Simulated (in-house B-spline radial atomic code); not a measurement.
# Removing one electron from Mt91+

Closed shell [Ne] 3s2 3p6. Computed with an all-electron radial atomic-structure program (B-spline basis): Koopmans values of Dirac-Hartree-Fock plus a diagonal self-energy, in second order or with its direct term screened (direct RPA, with the hole-particle interaction, or full time-dependent Hartree-Fock), linearised in energy; no-pair Dirac-Coulomb Hamiltonian, finite nucleus. Shifts add to the Koopmans value (the ΔSCF shift is orbital relaxation alone); the final value takes TDHF screening with Breit and QED.

Command:
```bash
python run_mb.py task.json out
```
Settings (nuclear radius in fm, box in bohr, cutoff in hartree):
```
basis_form          2
Z                   109
core_configuration  [Ne] 3s2 3p6
rms_radius          6.01962
mass_number         277
speed_of_light      137.036
box_radius          1.682
lmax                7
intervals           54
virtual_cutoff      47524.0
```

Run time, properties included: 10 s on 1 thread of Arm Neoverse N1, with other jobs on the host.

Energies in eV:

```
subshell  Koopmans  ΔSCF shift  second order  direct RPA  hole-particle  TDHF  Breit + QED  final
   3p3/2  14560.04      -1.132             ?           ?              ?     ?            ?      ?
```

(1) What does the self-energy do to 3p3/2?

Results:

(1) It shifts the removal energy by 2.268 eV in second order, 1.861 with direct RPA, 2.113 with the hole-particle term and 2.188 with TDHF screening (quasi-particle weight 0.998); Breit and QED add -25.484 eV. The final value is 14536.74 eV, against 14500 ± 300 eV (NIST, tabulated theory).
